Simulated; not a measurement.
Consider the substitution at a C–C bond: `C[CH](C)[Ga]([OH])[OH]` + `[OH][Ga]([Br])[O][SiH3]` → `C[O][Ga]([Br])[O][SiH3]` + `C[CH2][Ga]([OH])[OH]`.

Calculated with an electronic-structure code (gas phase, PBE0-D4/def2-TZVP geometries, no zero-point term in ΔE). CCSD(T)/CBS adds triple-zeta CCSD(T) − MP2 to the extrapolated MP2 energy (def2 sets, frozen cores). DFT in def2-TZVPP. For Br, Ga outer-core shells are correlated without core-valence functions, which leaves a few kJ/mol of doubt a bond. Scalar relativity is left out up to krypton. Each species was taken in one conformer, which may not be the lowest.

`C[CH](C)[Ga]([OH])[OH]`:

Z-matrix (Å, degrees):
```
C
C 1 1.526
H 1 1.096 2 110.5
H 1 1.094 2 111.6 3 -119.0
H 1 1.092 2 112.1 3 120.4
C 2 1.524 1 112.0 3 58.6
Ga 2 1.970 1 110.9 3 -174.9
H 2 1.097 1 108.1 3 -60.9
H 6 1.094 2 111.7 1 62.3
H 6 1.096 2 110.7 1 -56.8
H 6 1.093 2 112.4 1 -176.7
O 7 1.785 2 121.3 1 43.5
O 7 1.794 2 127.4 1 -136.2
H 12 0.960 7 112.5 2 -180.0
H 13 0.959 7 114.8 2 0.5
```

`[OH][Ga]([Br])[O][SiH3]`:

Z-matrix (Å, degrees):
```
Si
O 1 1.639
H 1 1.488 2 111.2
H 1 1.487 2 110.1 3 120.6
H 1 1.485 2 108.4 3 -120.1
Ga 2 1.766 1 138.4 3 -27.3
Br 6 2.256 2 121.2 1 0.4
O 6 1.766 2 118.7 1 -179.6
H 8 0.961 6 112.3 2 0.1
```

`C[O][Ga]([Br])[O][SiH3]`:

Cartesian coordinates in Å:
```
C -0.459 2.111 -1.344
O -1.160 0.906 -1.581
Ga -0.843 -0.554 -0.652
Br -1.994 -2.448 -1.077
O 0.390 -0.489 0.612
Si 1.064 -1.490 1.719
H -1.171 2.895 -1.071
H 0.284 2.027 -0.544
H 0.055 2.415 -2.260
H 1.491 -0.676 2.886
H 2.251 -2.173 1.140
H 0.093 -2.523 2.172
```

`C[CH2][Ga]([OH])[OH]`:

Cartesian coordinates in Å:
```
C -0.191 0.824 -1.651
C -0.365 -0.487 -0.893
Ga 0.139 -0.405 0.991
O 0.758 1.120 1.705
O 0.007 -1.830 2.069
H -0.488 0.716 -2.698
H 0.846 1.165 -1.636
H -0.794 1.625 -1.219
H 0.226 -1.289 -1.348
H -1.404 -0.831 -0.932
H 0.984 1.077 2.635
H 0.281 -1.684 2.976
```

CCSD(T)/CBS gives +0.60 eV.

**Question.** Another level gave +0.58 eV. Which?
A. ωB97X-V/def2-TZVPP
B. HF/def2-TZVPP
C. SCS-MP2/def2-TZVPP
D. MP2/def2-TZVPP

**Answer.** C. SCS-MP2/def2-TZVPP 0.58, ωB97X-V 0.53, MP2/def2-TZVPP 0.64, HF/def2-TZVPP 0.41 eV.

Largest T1 diagnostic among the species: 0.013.

The D4 term adds +0.03 eV with B3LYP and +0.02 eV with PBE0; it sums over pairs of atoms, weighted by their polarisabilities, and B3LYP, whose exchange is more repulsive, gets the larger term. In def2-TZVPP, CCSD(T) changes the Hartree–Fock value by +0.16 eV (the triples alone add +0.02 eV) and MP2 changes it by +0.23 eV.

B3LYP here is the variant with VWN-RPA as its local correlation; programs differ in this.

CCSD(T)/CBS has its own doubt, a few kJ/mol and more with outer-core shells, so smaller differences from it don't rank the levels.

Wall-clock times of runs on species here (9 to 15 atoms): PBE0-D4/def2-TZVPP single point (4 runs), 2.2 to 8.5 s each on 2 to 4 threads, plus one NVIDIA H100 GPU for 2 of the runs; wB97X-V/def2-TZVPP single point (4 runs), 2.9 to 16 s each on 2 to 4 threads, plus one NVIDIA H100 GPU for 2 of the runs; CCSD(T)/def2-TZVPP single point (4 runs), 3.8 s to 5.3 min each on 2 to 4 threads, plus one NVIDIA H100 GPU for 3 of the runs; PBE0-D4/def2-TZVP relaxation (4 runs), 17 s to 2.7 min each on 2 to 4 threads, plus one NVIDIA H100 GPU for 3 of the runs; PBE0-D4/def2-TZVP vibrational analysis (2 runs), 56 s to 2.8 min each on 2 to 4 threads, plus one NVIDIA H100 GPU for one of the runs. They ran on AMD EPYC 7R13 or Arm Neoverse V2 (where recorded). Some hosts and some GPUs were shared with other jobs. The program was a development build.
